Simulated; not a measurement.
Values are calculated unless marked as measured or tabulated.
Correlation energies from several functionals, in hartree. Species: Cl2+ [Ne] 3s2 3p3; Th4+ [Rn]; Hs+ [Rn] 5f14 6d5 7s2; Sn2+ [Kr] 4d10 5s2. Code: a radial shooting solver on a logarithmic mesh with Libxc functionals. Model: non-relativistic Kohn-Sham, exchange-only PBE, spin-polarised, spherical densities, point nucleus. Every spin shell is full or empty, so the densities are truly spherical. Functionals are evaluated on that one density, not self-consistently.

functional      Cl2+     Th4+      Hs+     Sn2+
PW92         -1.1947  -9.2438  -11.617  -4.6721
VWN5         -1.2009  -9.2802  -11.662  -4.6926
PZ           -1.1886  -9.2553  -11.628  -4.6706
Wigner      -0.70522  -4.6797  -5.7264  -2.5797
Chachiyo     -1.1707  -9.1487  -11.498  -4.6115
PBE         -0.55292  -5.4526  -7.0198  -2.5953
PBEsol      -0.65007  -6.0957  -7.8072  -2.9375
LYP         -0.60570  -4.7580  -5.9380  -2.4747
PW91        -0.61141  -5.8523  -7.5055  -2.8067
OP (B88)    -0.57919  -4.6802  -5.8492  -2.4037
TPSS        -0.55909  -5.4503  -7.0138  -2.5981
SCAN        -0.55251  -5.4763  -7.0903  -2.5939
r2SCAN      -0.55788  -5.4977  -7.0912  -2.6093
B95         -0.65419  -6.8350  -8.7935  -3.1774
Tao-Mo      -0.50693  -5.3371  -6.8960  -2.5090

Cost: 4 timed runs behind this needed 0.18 to 0.52 s of wall time each, on one thread (processor not recorded).
